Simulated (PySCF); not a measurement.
**31P chemical shifts**

PySCF 2.14 calculation with σ from GIAO-PBE0/pcSseg-1 and GFN2-xTB geometry; gas phase, one conformer, non-relativistic, fast rotation and ring inversion assumed for equivalent nuclei.

Shieldings were converted by a linear fit to measured shifts: 31P (scatter 18.1 ppm rms vs H3PO4, solution or neat liquid). A few per cent of atoms miss by over 2 rms, more outside the fitted compound classes.

Question: Give the 31P shifts of `C[P@@](=O)(P)CP`, `[SiH3]P[SiH3]`, `C=C/C(C)=P/P(C)C`.

Answer: 
| compound | environment | δ (ppm) |
| --- | --- | --- |
| [CH3:1][P@@:2](=[O:3])([PH2:4])[CH2:5][PH2:6] | P2: phosphorus bonded to 2 C, O, P | 26.0 |
| [CH3:1][P@@:2](=[O:3])([PH2:4])[CH2:5][PH2:6] | P4: phosphorus bonded to P, 2 H | -145.2 |
| [CH3:1][P@@:2](=[O:3])([PH2:4])[CH2:5][PH2:6] | P6: phosphorus bonded to C, 2 H | -156.6 |
| [SiH3]P[SiH3] | phosphorus bonded to 2 Si, H | -275.4 |
| [CH2:1]=[CH:2]/[C:3]([CH3:4])=[P:5]/[P:6]([CH3:7])[CH3:8] | P5: phosphorus bonded to C, P | 301.2 |
| [CH2:1]=[CH:2]/[C:3]([CH3:4])=[P:5]/[P:6]([CH3:7])[CH3:8] | P6: phosphorus bonded to 2 C, P | -62.0 |

Question: Order these by 31P shift, lowest first.
A. CSC/P=C(\C)F
B. [SiH3][SiH2]P
C. [SiH3]P[SiH3]

Answer: C (-275.4 ppm, phosphorus bonded to 2 Si, H), B (-248.2 ppm, phosphorus bonded to Si, 2 H), A (154.3 ppm, phosphorus bonded to 2 C).

Cost: 6 timed runs behind this (PBE0/pcSseg-1 NMR shielding; inputs of 10 to 20 atoms) took 4.9 s to 1.9 min of wall time each (median 34 s), on one thread (processor not recorded).
